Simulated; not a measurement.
Values are calculated unless marked as measured or tabulated.
Question: Coulomb parameter of the 5f shell of the fermium ion Fm3+ in the model configuration [Rn] 5f9 7p2, as a second difference U = [E(n + 0.25) + E(n - 0.25) - 2 E(n)] / (0.25)^2 with all orbitals relaxed. "Bare": the charge of the atom changes with n. "Screened": the 7p shell takes up the change at fixed total charge, which measures U(5f,5f) + U(7p,7p) - 2 U(5f,7p). Code: a radial shooting solver on a logarithmic mesh with Libxc functionals. Model: scalar-relativistic Kohn-Sham, PBE, spin-unpolarised, spherical densities, finite nucleus; Fermi nuclear charge, rms radius 5.89 fm (estimated from 0.836 A^(1/3) + 0.57 fm). Estimate both.

Answer: U(bare) = 16.954 eV, U(screened by 7p) = 6.967 eV, against the Slater integral F0(5f,5f) = 24.748 eV with frozen orbitals.

Cost: 5 timed runs behind this needed 0.14 s of wall time each, on one thread (processor not recorded).
